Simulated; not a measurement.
Ag, 47 electrons, occupied as [Kr] 4d10 5s1.

Method: scalar-relativistic Kohn-Sham, AM05, spin-unpolarised, spherical densities, finite nucleus; Fermi nuclear charge, rms radius 4.5454 fm; computed with a radial shooting solver on a logarithmic mesh with Libxc functionals.

Energy parts (eV):
| part | energy |
|---|---|
| total | -144526.418 |
| kinetic | 150107.883 |
| electron-nucleus | -349476.909 |
| Hartree | 58770.880 |
| exchange-correlation | -3928.271 |

Orbitals (lengths in bohr, moments of r in powers of bohr; r(max) is where P^2 peaks):
orbital  occ.  eigenvalue (eV)      <r^4>   r(max)   <1/r>
1s          2        -25299.71  4.464e-06  0.02018   49.39
2s          2        -3725.818  0.0007938   0.1141   11.22
2p          6        -3343.417  0.0005686  0.09117   10.84
3s          2        -682.5190    0.03720   0.3330   3.939
3p          6        -556.9321    0.03977   0.3261   3.755
3d         10        -358.5380    0.03810   0.2736   3.530
4s          2         -94.8515      1.346   0.8219   1.515
4p          6         -58.4519      2.113   0.8762   1.359
4d         10          -7.4352      14.56    1.037  0.9698
5s          1          -4.3758      237.1    2.490  0.4092

The highest occupied level is 5s at -4.376 eV. Summed over all electrons, <r^2> = 48.22 bohr^2, which gives a Langevin (diamagnetic) susceptibility term of -38.2 x 10^-6 cm^3/mol.

The calculation behind this took 0.16 s on one thread (processor not recorded).
